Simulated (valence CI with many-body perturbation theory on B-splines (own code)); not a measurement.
Forbidden lines of Rg XLI

Calculated by configuration interaction combined with many-body perturbation theory (CI+MBPT): three valence electrons over a frozen Dirac-Fock core [Xe] 4f14, a basis of 7 s, 7 p, 8 d, 6 f, 4 g, 1 h functions for each j, with the one-electron correlation potential Σ1, the two-electron term Σ2, the three-electron term Σ3, Breit, model QED; selected CI, second order for the rest, scaled by the run's own slope (own B-spline code, finite nucleus).

The last digits are not significant, and no measured levels were compared; by estimate large intervals hold to a few tenths of a per cent, small ones and those within an open d or f shell to about a per cent. The list stops below the first excitations out of the core. The start configuration was taken from a lighter ion of the sequence.

Lines 1 to 50 of 51 in falling wavelength, among levels below 1045200 cm⁻¹, chosen from the decays that carry over 1 % of a level's rate. Wavelengths and rates use the calculated energies. Electric multipoles are in the length gauge, E1 and E2 with the static RPA response of the core. S is in atomic units (e²a₀⁴ for E2 and M2, e²a₀⁶ for E3), for M1 in squared Bohr magnetons. Weak lines are less certain than strong ones. Lines between different terms over intervals too small for the method are left out, as are lines whose strength nearly cancels. The highest levels of a list are the least certain.

Levels are named by their leading jj configuration (3d3/2^4 stands for four electrons in 3d with j = 3/2), which in mixed levels can hold well under half, so a name can repeat and another be missing. Letters in brackets count levels of one name in rising energy.

```tsv
λ vac (nm)	Upper	Lower	Type	A (s⁻¹)	S (a.u.)
359.0	(5d3/2^2 5d5/2) J=9/2	(5d3/2^2 5d5/2) J=5/2 [a]	E2	1.12e-04	5.98e-04
352.6	(5d3/2^2 5d5/2) J=7/2	(5d3/2^2 5d5/2) J=5/2 [a]	M1	2.29e+02	2.97e+00
132.5	(5d3/2^2 5d5/2) J=5/2 [b]	(5d3/2^2 5d5/2) J=3/2	M1	8.28e+02	4.28e-01
40.74	(5d3/2 5d5/2^2) J=3/2 [a]	(5d3/2^2 5d5/2) J=5/2 [b]	M1	2.81e+04	2.82e-01
40.74	(5d5/2^3) J=3/2	(5d3/2 5d5/2^2) J=3/2 [b]	M1	3.26e+04	3.27e-01
39.38	(5d3/2 5d5/2^2) J=5/2 [a]	(5d3/2^2 5d5/2) J=5/2 [b]	M1	1.39e+05	1.89e+00
36.83	(5d5/2^3) J=5/2	(5d3/2 5d5/2^2) J=3/2 [b]	M1	7.48e+04	8.32e-01
35.66	(5d3/2 5d5/2^2) J=7/2 [b]	(5d3/2^2 5d5/2) J=5/2 [b]	M1	4.48e+04	6.03e-01
35.63	(5d3/2 5d5/2^2) J=5/2 [b]	(5d3/2^2 5d5/2) J=5/2 [b]	M1	1.57e+05	1.57e+00
35.46	(5d3/2 5d5/2^2) J=7/2 [a]	(5d3/2^2 5d5/2) J=7/2	M1	1.68e+05	2.22e+00
35.00	(5d5/2^3) J=9/2	(5d3/2 5d5/2^2) J=11/2	M1	3.71e+04	5.90e-01
34.78	(5d3/2^2 5d5/2) J=5/2 [a]	(5d3/2^3) J=3/2	M1	5.19e+05	4.86e+00
33.73	(5d3/2 5d5/2^2) J=9/2	(5d3/2^2 5d5/2) J=7/2	M1	1.90e+05	2.71e+00
33.68	(5d5/2^3) J=3/2	(5d3/2 5d5/2^2) J=5/2 [b]	M1	3.90e+04	2.21e-01
33.68	(5d3/2 5d5/2^2) J=9/2	(5d3/2^2 5d5/2) J=9/2	M1	3.32e+05	4.70e+00
33.24	(5d3/2^2 5d5/2) J=3/2	(5d3/2^3) J=3/2	M1	4.02e+05	2.19e+00
32.63	(5d3/2 5d5/2^2) J=3/2 [a]	(5d3/2^2 5d5/2) J=1/2	M1	1.03e+05	5.31e-01
32.23	(5d5/2^3) J=9/2	(5d3/2 5d5/2^2) J=9/2	M1	3.97e+05	4.93e+00
32.22	(5d3/2 5d5/2^2) J=7/2 [a]	(5d3/2^2 5d5/2) J=5/2 [a]	M1	7.16e+05	7.10e+00
31.83	(5d3/2 5d5/2^2) J=1/2	(5d3/2^2 5d5/2) J=1/2	M1	6.14e+05	1.47e+00
31.81	(5d3/2 5d5/2^2) J=5/2 [a]	(5d3/2^2 5d5/2) J=7/2	M1	1.84e+04	1.32e-01
31.71	(5d3/2^2 5d5/2) J=1/2	(5d3/2^3) J=3/2	M1	1.49e+05	3.52e-01
31.71	(5d3/2^2 5d5/2) J=1/2	(5d3/2^3) J=3/2	E2	3.97e+03	2.28e-02
31.66	(5d3/2^2 5d5/2) J=7/2	(5d3/2^3) J=3/2	E2	1.50e+03	3.41e-02
31.16	(5d3/2 5d5/2^2) J=3/2 [a]	(5d3/2^2 5d5/2) J=3/2	M1	5.89e+05	2.64e+00
31.11	(5d3/2 5d5/2^2) J=11/2	(5d3/2^2 5d5/2) J=9/2	M1	2.00e+05	2.68e+00
30.97	(5d5/2^3) J=5/2	(5d3/2 5d5/2^2) J=5/2 [b]	M1	1.67e+05	1.10e+00
30.94	(5d5/2^3) J=5/2	(5d3/2 5d5/2^2) J=7/2 [b]	M1	1.08e+05	7.08e-01
30.89	(5d5/2^3) J=3/2	(5d3/2 5d5/2^2) J=5/2 [a]	M1	3.26e+05	1.42e+00
30.82	(5d5/2^3) J=3/2	(5d3/2 5d5/2^2) J=1/2	M1	2.55e+05	1.11e+00
30.80	(5d5/2^3) J=9/2	(5d3/2 5d5/2^2) J=7/2 [a]	M1	5.59e+05	6.06e+00
30.43	(5d3/2 5d5/2^2) J=1/2	(5d3/2^2 5d5/2) J=3/2	M1	4.05e+04	8.47e-02
30.36	(5d3/2 5d5/2^2) J=5/2 [a]	(5d3/2^2 5d5/2) J=3/2	M1	3.48e+05	2.16e+00
30.11	(5d3/2 5d5/2^2) J=3/2 [b]	(5d3/2^2 5d5/2) J=5/2 [b]	M1	3.07e+05	1.24e+00
30.11	(5d5/2^3) J=3/2	(5d3/2 5d5/2^2) J=3/2 [a]	M1	3.82e+05	1.55e+00
29.92	(5d3/2 5d5/2^2) J=3/2 [a]	(5d3/2^2 5d5/2) J=5/2 [a]	M1	2.49e+05	9.87e-01
29.34	(5d3/2 5d5/2^2) J=7/2 [b]	(5d3/2^2 5d5/2) J=7/2	M1	1.10e+05	8.21e-01
29.31	(5d3/2 5d5/2^2) J=5/2 [b]	(5d3/2^2 5d5/2) J=7/2	M1	1.50e+05	8.41e-01
29.29	(5d3/2 5d5/2^2) J=7/2 [b]	(5d3/2^2 5d5/2) J=9/2	M1	8.29e+04	6.18e-01
29.17	(5d3/2 5d5/2^2) J=5/2 [a]	(5d3/2^2 5d5/2) J=5/2 [a]	M1	5.63e+04	3.11e-01
28.60	(5d5/2^3) J=5/2	(5d3/2 5d5/2^2) J=5/2 [a]	M1	3.05e+05	1.59e+00
27.92	(5d5/2^3) J=5/2	(5d3/2 5d5/2^2) J=3/2 [a]	M1	3.33e+05	1.61e+00
27.08	(5d3/2 5d5/2^2) J=7/2 [b]	(5d3/2^2 5d5/2) J=5/2 [a]	M1	1.37e+04	8.08e-02
27.06	(5d3/2 5d5/2^2) J=5/2 [b]	(5d3/2^2 5d5/2) J=5/2 [a]	M1	1.35e+04	5.96e-02
26.57	(5d3/2^2 5d5/2) J=5/2 [b]	(5d3/2^3) J=3/2	M1	3.59e+04	1.50e-01
26.57	(5d3/2^2 5d5/2) J=5/2 [b]	(5d3/2^3) J=3/2	E2	1.91e+03	1.35e-02
26.17	(5d5/2^3) J=5/2	(5d3/2 5d5/2^2) J=7/2 [a]	M1	1.73e+05	6.92e-01
25.47	(5d3/2 5d5/2^2) J=3/2 [b]	(5d3/2^2 5d5/2) J=7/2	E2	5.10e+03	1.95e-02
25.44	(5d3/2 5d5/2^2) J=3/2 [b]	(5d3/2^2 5d5/2) J=1/2	M1	6.68e+03	1.63e-02
24.53	(5d3/2 5d5/2^2) J=3/2 [b]	(5d3/2^2 5d5/2) J=3/2	M1	4.22e+04	9.24e-02
```

Cost: the run behind this took 47 s of wall time on one thread of Intel Xeon at 2.3 GHz. The host was shared with other jobs, which can slow a run.
